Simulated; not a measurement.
Species: the argon ion Ar+. Configuration: [Ne] 3s2 3p5. Calculated with a radial shooting solver on a logarithmic mesh with Libxc functionals: non-relativistic Kohn-Sham, TPSS, spin-polarised, spherical densities, point nucleus; open shells are filled with parallel spins first; meta-GGA in the generalised Kohn-Sham scheme.

Unscreened Slater integrals over Kohn-Sham orbitals (cm^-1). They are taken over the spin-up orbitals.

\begin{tabular}{lr}
integral & value \\ \hline
F0(3p,3p) & 128580 \\
F2(3p,3p) & 64575 \\
F0(3p,3s) & 135760 \\
G1(3p,3s) & 90007 \\
F0(3p,2p) & 175680 \\
F2(3p,2p) & 30191 \\
G0(3p,2p) & 11836 \\
G2(3p,2p) & 11942 \\
F0(3s,3s) & 144230 \\
F0(3s,2p) & 191920 \\
G1(3s,2p) & 14250 \\
F0(2p,2p) & 533220 \\
F2(2p,2p) & 248320 \\
\end{tabular}

Derived for the open shells (J is the average intra-shell exchange parameter used in DFT+U). 3p: J = F2/5 = 12920 cm^-1.

Time and hardware: the calculation behind this took 0.1 s on one thread of Arm Neoverse V2. The host was shared with other jobs.
